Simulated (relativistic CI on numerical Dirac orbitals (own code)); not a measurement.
**Energy levels of Ir¹¹⁺**

Method of calculation: Dirac-Coulomb-Breit CI, separate exchange-only KLI orbitals for each configuration, QED by a radiative potential, unscaled Slater integrals (own radial code, finite nucleus).

Configurations in the expansion (outside the closed core [Kr] 4d10): 4f¹⁴5s²5p⁴, 4f¹³5s²5p⁵, 4f¹⁴5s5p⁵, 4f¹⁴5s²5p³5d, 4f¹⁴5s5p⁴5d, 4f¹⁴5s²5p³5f, 4f¹³5s²5p⁴5d, 4f¹⁴5s²5p³5g, 4f¹⁴5s²5p³6s, 4f¹⁴5s5p⁴5f, 4f¹⁴5s²5p³6p, 4f¹⁴5p⁵5d, 4f¹³5s²5p⁴6s, 4f¹⁴5s5p⁴5g, 4f¹⁴5s5p³5d², 4f¹⁴5s²5p²5d6p, 4f¹⁴5s²5p²5d5f, 4f¹³5s²5p⁴6p, 4f¹⁴5s²5p³6d, 4f¹⁴5p⁶, 4f¹³5p⁶5d, 4f¹⁴5s²5p²5d², 4f¹⁴5s²5p5d³, 4f¹⁴5s5p²5d³, 4f¹⁴5s²5p5d²5f, 4f¹³5s²5p²5d³. Double excitations out of closed p, d and f shells are left out; levels of such configurations are missing from the list, as are those of other unlisted configurations, and high levels can miss mixing partners. Some configurations lack a partner that the ground configuration has and come out too high, among them 4f¹³5s²5p⁴6s, 4f¹³5s²5p⁴6p, 4f¹⁴5s²5p³5g, 4f¹⁴5s²5p³6s, 4f¹⁴5s5p⁴5f.

The lowest level is 4f¹⁴5s²5p⁴ ³P2, with 72 % of that term; Hund's rules for 4f¹⁴5s²5p⁴ give ³P with J = 2, in agreement.

```
No.       Configuration  Term  J  E (cm⁻¹)    %   Next component (%)                 jj configuration (%)
  1          4f¹⁴5s²5p⁴    ³P  2         0   72                26 ¹D                         5p3/2^2 (98)
  2          4f¹⁴5s²5p⁴    ¹S  0     28751   55                43 ³P                         5p3/2^2 (97)
  3          4f¹⁴5s²5p⁴    ³P  1    125073   98     1 4f¹⁴5s5p⁴5d ³P                   5p1/2 5p3/2^3 (98)
  4          4f¹⁴5s²5p⁴    ¹D  2    140094   71                26 ³P                   5p1/2 5p3/2^3 (97)
  5          4f¹³5s²5p⁵    ³F  4    242663   80                12 ¹G                 4f7/2^7 5p3/2^3 (97)
  6          4f¹³5s²5p⁵    ¹F  3    244151   55                31 ³D                 4f7/2^7 5p3/2^3 (98)
  7          4f¹³5s²5p⁵    ³G  5    249166  100                                     4f7/2^7 5p3/2^3 (100)
  8          4f¹³5s²5p⁵    ¹D  2    263484   55                32 ³D                 4f7/2^7 5p3/2^3 (97)
  9          4f¹³5s²5p⁵    ³F  3    264929   59                18 ³G         4f5/2^5 4f7/2^8 5p3/2^3 (99)
 10          4f¹³5s²5p⁵    ³F  2    272399   53                44 ³D         4f5/2^5 4f7/2^8 5p3/2^3 (98)
 11          4f¹⁴5s²5p⁴    ³P  0    279324   55                43 ¹S                         5p3/2^4 (96)
 12          4f¹³5s²5p⁵    ³G  4    279913   52                48 ¹G         4f5/2^5 4f7/2^8 5p3/2^3 (97)
 13          4f¹³5s²5p⁵    ³D  1    282584  100                             4f5/2^5 4f7/2^8 5p3/2^3 (100)
 14          4f¹³5s²5p⁵    ³D  3    386965   62                25 ³F           4f7/2^7 5p1/2 5p3/2^4 (99)
 15          4f¹³5s²5p⁵    ¹G  4    389705   41                39 ³G           4f7/2^7 5p1/2 5p3/2^4 (99)
 16           4f¹⁴5s5p⁵   ³P°  2    399586   70  20 4f¹⁴5s²5p³5d ³P°                      5s 5p3/2^3 (70)
 17          4f¹³5s²5p⁵    ³G  3    407428   77                17 ¹F  4f5/2^5 4f7/2^8 5p1/2 5p3/2^4 (100)
 18          4f¹³5s²5p⁵    ¹D  2    416874   41                35 ³F   4f5/2^5 4f7/2^8 5p1/2 5p3/2^4 (99)
 19           4f¹⁴5s5p⁵   ³P°  1    417369   20  19 4f¹⁴5s²5p³5d ³P°                     5p3/2 5d3/2 (59)
 20          5p³(2D°)5d   ³F°  2    427941   33               30 ³D°                     5p3/2 5d3/2 (83)
 21          5p³(2P°)5d   ³P°  0    432564   46               41 ⁵D°                     5p3/2 5d3/2 (92)
 22          5p³(4S°)5d   ⁵D°  3    433917   29               27 ³F°                     5p3/2 5d3/2 (79)
 23          5p³(2P°)5d   ³F°  4    450286   40               40 ⁵D°                     5p3/2 5d5/2 (94)
 24          5p³(4S°)5d   ⁵D°  1    462380   29     26 4f¹⁴5s5p⁵ ³P°                      5s 5p3/2^3 (37)
 25          5p³(4S°)5d   ⁵D°  2    472954   31               30 ³D°                     5p3/2 5d5/2 (64)
 26          5p³(2D°)5d   ³G°  3    489137   23               21 ³D°                     5p3/2 5d5/2 (66)
 27          5p³(4S°)5d   ³D°  1    506002   61               15 ³P°                     5p3/2 5d5/2 (69)
 28           4f¹⁴5s5p⁵   ³P°  0    521513   57  31 4f¹⁴5s²5p³5d ³P°                5s 5p1/2 5p3/2^4 (57)
 29          5p³(2D°)5d   ³D°  1    534316   26               23 ⁵D°             5p1/2 5p3/2^2 5d3/2 (71)
 30          5p³(2D°)5d   ³F°  2    539919   45               28 ³D°             5p1/2 5p3/2^2 5d3/2 (92)
 31          5p³(2D°)5d   ¹S°  0    545158   52               31 ⁵D°             5p1/2 5p3/2^2 5d3/2 (50)
 32          5p³(2D°)5d   ³F°  3    548829   51               21 ⁵D°             5p1/2 5p3/2^2 5d3/2 (78)
 33          5p³(2D°)5d   ³D°  1    554294   51     17 4f¹⁴5s5p⁵ ¹P°             5p1/2 5p3/2^2 5d5/2 (52)
 34          5p³(2D°)5d   ³D°  3    558863   68               16 ⁵D°             5p1/2 5p3/2^2 5d5/2 (87)
 35          5p³(2D°)5d   ³G°  4    561669   57               36 ⁵D°             5p1/2 5p3/2^2 5d5/2 (73)
 36          5p³(2D°)5d   ³F°  4    566233   49               33 ¹G°             5p1/2 5p3/2^2 5d3/2 (61)
 37          5p³(2D°)5d   ³F°  4    579852   48               42 ¹G°             5p1/2 5p3/2^2 5d5/2 (83)
 38          5p³(2P°)5d   ³F°  2    582685   49               29 ¹D°             5p1/2 5p3/2^2 5d3/2 (81)
 39          5p³(2D°)5d   ³G°  5    584597   97   1 4f¹³5s²5p⁴5d ³G°             5p1/2 5p3/2^2 5d5/2 (97)
 40          5p³(2D°)5d   ³S°  1    599963   36               15 ³D°             5p1/2 5p3/2^2 5d3/2 (40)
 41          5p³(2D°)5d   ³P°  2    604812   44               14 ¹D°             5p1/2 5p3/2^2 5d3/2 (53)
 42          5p³(4S°)5d   ³D°  3    608643   60               12 ³G°             5p1/2 5p3/2^2 5d3/2 (69)
 43          5p³(2P°)5d   ³D°  2    610733   51               29 ³P°             5p1/2 5p3/2^2 5d5/2 (81)
 44          5p³(2D°)5d   ³P°  0    611991   41               26 ¹S°             5p1/2 5p3/2^2 5d5/2 (53)
 45          5p³(2D°)5d   ³P°  1    620360   42               18 ³D°             5p1/2 5p3/2^2 5d3/2 (39)
 46          5p³(2P°)5d   ¹F°  3    620653   33               32 ³F°             5p1/2 5p3/2^2 5d5/2 (95)
 47          5p³(2D°)5d   ³D°  2    627560   33               33 ³F°             5p1/2 5p3/2^2 5d5/2 (70)
 48          5p³(2D°)5d   ¹F°  3    639404   41               26 ³F°             5p1/2 5p3/2^2 5d5/2 (60)
 49          5p³(2P°)5d   ³D°  1    641901   24               19 ³P°             5p1/2 5p3/2^2 5d3/2 (60)
 50  4f¹³5p⁴(3P)<4G°>5d   ⁵D°  4    651943   60               24 ³F°           4f7/2^7 5p3/2^2 5d3/2 (87)
 51          5p³(2D°)5d   ¹P°  1    653243   31               21 ³S°             5p1/2 5p3/2^2 5d5/2 (44)
 52  4f¹³5p⁴(1D)<2G°>5d   ³D°  3    656016   42               35 ⁵P°           4f7/2^7 5p3/2^2 5d3/2 (88)
 53          5p³(2D°)5d   ¹D°  2    657786   38               28 ³D°             5p1/2 5p3/2^2 5d5/2 (74)
 54  4f¹³5p⁴(3P)<4G°>5d   ⁵F°  5    662394   39               27 ⁵G°           4f7/2^7 5p3/2^2 5d3/2 (87)
 55  4f¹³5p⁴(3P)<2D°>5d   ³G°  3    662754   49               14 ³F°           4f7/2^7 5p3/2^2 5d3/2 (84)
 56  4f¹³5p⁴(3P)<4G°>5d   ⁵H°  6    662849   38               22 ³H°           4f7/2^7 5p3/2^2 5d3/2 (84)
 57  4f¹³5p⁴(3P)<4D°>5d   ³G°  4    663637   28               16 ⁵G°           4f7/2^7 5p3/2^2 5d3/2 (83)
 58  4f¹³5p⁴(1D)<2G°>5d   ³H°  5    664193   31               27 ⁵H°           4f7/2^7 5p3/2^2 5d3/2 (88)
 59  4f¹³5p⁴(1D)<2F°>5d   ³P°  2    667547   22               21 ⁵P°           4f7/2^7 5p3/2^2 5d3/2 (79)
 60  4f¹³5p⁴(3P)<4G°>5d   ⁵H°  7    668437   37               31 ⁵I°           4f7/2^7 5p3/2^2 5d3/2 (60)
 61  4f¹³5p⁴(3P)<4D°>5d   ⁵D°  3    670824   22               19 ³D°           4f7/2^7 5p3/2^2 5d3/2 (62)
 62  4f¹³5p⁴(1D)<2G°>5d   ³G°  4    671267   27               18 ³F°           4f7/2^7 5p3/2^2 5d3/2 (78)
 63  4f¹³5p⁴(3P)<2D°>5d   ³P°  0    671447   67               22 ¹S°           4f7/2^7 5p3/2^2 5d3/2 (94)
 64  4f¹³5p⁴(3P)<2D°>5d   ³F°  2    671886   37               15 ³D°           4f7/2^7 5p3/2^2 5d3/2 (90)
 65  4f¹³5p⁴(3P)<4G°>5d   ⁵G°  6    672662   53               19 ³H°           4f7/2^7 5p3/2^2 5d3/2 (57)
 66  4f¹³5p⁴(3P)<2D°>5d   ³D°  1    674279   23               22 ³S°           4f7/2^7 5p3/2^2 5d3/2 (87)
 67  4f¹³5p⁴(3P)<2D°>5d   ³D°  1    674693   37               20 ⁵D°           4f7/2^7 5p3/2^2 5d3/2 (79)
 68  4f¹³5p⁴(3P)<4G°>5d   ⁵F°  5    675442   29               26 ³G°           4f7/2^7 5p3/2^2 5d3/2 (65)
 69  4f¹³5p⁴(3P)<2D°>5d   ³G°  4    676258   26               18 ³F°           4f7/2^7 5p3/2^2 5d3/2 (50)
 70  4f¹³5p⁴(3P)<4D°>5d   ⁵G°  3    677650   25               17 ³F°           4f7/2^7 5p3/2^2 5d3/2 (36)
```

Energies count from the lowest computed level; ° marks odd parity. Percentages are summed over parent terms; the parents shown are those of the largest component, closed shells are left out there, and <> holds an intermediate term. Filled j subshells are mostly left out of the jj labels.

The mean weight of the leading LS term, summed over parents, in these 70 levels is 47 %, and that of the leading jj configuration (from the same eigenvectors) 78 %, so jj coupling describes them better and the LS labels are nominal.

At this charge transitions that keep the count of f electrons are usually good to a few per cent. Levels and lines within the n = 5 or 6 shells can be off by up to 10 % or somewhat more, and those that change n by about 2 %, since core polarisation is missing. Levels that differ in their count of f electrons can be misplaced by several ten thousand cm⁻¹, since the correlation energy of f electrons is missing or only estimated; rates across such gaps can be off by orders of magnitude.

LS names give the leading component of a level, which can be under half, so a name can repeat, a term be missing and a line seem to break the LS rules.

The calculation behind this took 12 s on one thread of Arm Neoverse V2. The host was shared with other jobs.
